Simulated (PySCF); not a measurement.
Calculation: PBE-D3(BJ)/def2-TZVP // BP86-D3(BJ)/def2-SVP in PySCF. Isolated molecules, 0 K electronic values unless said otherwise. One relaxed conformer stands for a flexible species; it need not be the lowest. 

Reference species: [Zn(OCH3)(Cl)] (neutral, multiplicity 1).

```
Item                                         Value
----------------------------------------  --------
charge on the central atom (Mulliken)       0.50 e
charge on the central atom (meta-Löwdin)    1.21 e
LUMO                                      -2.35 eV
coordination number                              2
```

Changed species: [Zn(OCH3)(CH3)] (Y = CH3; the reference has Y = Cl).

### Question
Predict the effect on the charge on the central atom (Mulliken), charge on the central atom (meta-Löwdin), LUMO and coordination number.

### Answer
the charge on the central atom (Mulliken) falls by 0.14 e, to 0.36 e; the charge on the central atom (meta-Löwdin) drops by 0.11 e, to 1.10 e; the LUMO rises by 1.22 eV, to -1.13 eV; the coordination number hardly moves.
